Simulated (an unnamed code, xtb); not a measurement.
**Ranking isomers of C4H6ClFO**

8 gas-phase structures of C4H6ClFO, from a drawn sample of its isomers (lower ones may exist). Each was relaxed with GFN2-xTB; where two conformers were screened, the lower at r2SCAN-D4/def2-SVP is listed:

A. `FC[C@@H]1OC[C@@H]1Cl`, a singlet
B. `F[C@@H]1C[C@H](CCl)O1`, a singlet
C. `C[C@@H](C=O)[C@@H](F)Cl`, a singlet
D. `C[C@@H]1O[C@H]1[C@@H](F)Cl`, a singlet
E. `F[C@@H]1OC[C@@H]1CCl`, a singlet
F. `CO/C(Cl)=C/CF`, a singlet
G. `CC[C@H](F)C(=O)Cl`, a singlet
H. `C[C@H](CF)C(=O)Cl`, a singlet

Problem. Which do you expect lowest at r2SCAN-D4/def2-SVP, and how would the others follow?

Solution. Calculated order at r2SCAN-D4/def2-SVP: H (0.0), G (0.4), C (11.2), B (21.4), E (24.1), D (30.0), F (33.0), A (36.5) kcal/mol. Less than 1 kcal/mol parts H and G, so the order within that pair means little.

Energies above the lowest of each column, in kcal/mol; the last columns are at B3LYP-D3(BJ)/def2-SVP geometries and were run for some of them only (a dash: not run or not comparable):

```json
{"structure": "H", "GFN2-xTB": "0.0", "HF/STO-3G": "5.1", "r2SCAN-D4/def2-SVP": "0.0", "B3LYP-D3(BJ)/def2-SVP": "0.0", "CCSD(T)/def2-SVP + ΔMP2/def2-TZVPP": "0.0"}
{"structure": "G", "GFN2-xTB": "3.4", "HF/STO-3G": "5.6", "r2SCAN-D4/def2-SVP": "0.4", "B3LYP-D3(BJ)/def2-SVP": "1.1", "CCSD(T)/def2-SVP + ΔMP2/def2-TZVPP": "2.2"}
{"structure": "C", "GFN2-xTB": "15.9", "HF/STO-3G": "13.4", "r2SCAN-D4/def2-SVP": "11.2", "B3LYP-D3(BJ)/def2-SVP": "10.7", "CCSD(T)/def2-SVP + ΔMP2/def2-TZVPP": "10.0"}
{"structure": "B", "GFN2-xTB": "10.3", "HF/STO-3G": "0.0", "r2SCAN-D4/def2-SVP": "21.4", "B3LYP-D3(BJ)/def2-SVP": "–", "CCSD(T)/def2-SVP + ΔMP2/def2-TZVPP": "–"}
{"structure": "E", "GFN2-xTB": "12.8", "HF/STO-3G": "1.9", "r2SCAN-D4/def2-SVP": "24.1", "B3LYP-D3(BJ)/def2-SVP": "–", "CCSD(T)/def2-SVP + ΔMP2/def2-TZVPP": "–"}
{"structure": "D", "GFN2-xTB": "17.7", "HF/STO-3G": "18.5", "r2SCAN-D4/def2-SVP": "30.0", "B3LYP-D3(BJ)/def2-SVP": "–", "CCSD(T)/def2-SVP + ΔMP2/def2-TZVPP": "–"}
{"structure": "F", "GFN2-xTB": "17.0", "HF/STO-3G": "32.6", "r2SCAN-D4/def2-SVP": "33.0", "B3LYP-D3(BJ)/def2-SVP": "–", "CCSD(T)/def2-SVP + ΔMP2/def2-TZVPP": "–"}
{"structure": "A", "GFN2-xTB": "17.4", "HF/STO-3G": "10.6", "r2SCAN-D4/def2-SVP": "36.5", "B3LYP-D3(BJ)/def2-SVP": "–", "CCSD(T)/def2-SVP + ΔMP2/def2-TZVPP": "–"}
```

CCSD(T)/def2-SVP + ΔMP2/def2-TZVPP puts H lowest of those it was run on; HF/STO-3G picks B. Flexible structures stand in one conformer each, not always the lowest. Frequencies (GFN2-xTB) were run for C, G, H alone. ΔMP2 is the change of the MP2 energy from the smaller to the larger basis.

Over these structures GFN2-xTB departs from r2SCAN-D4/def2-SVP by 7.8 kcal/mol on average once a common shift is removed. The r2SCAN-D4/def2-SVP energy: about 1.7 s on a shared host (unnamed code).

Hardware for the timed runs behind this: 4 threads of Arm Neoverse V1. The machines were shared with other jobs. The unnamed code was a development build.
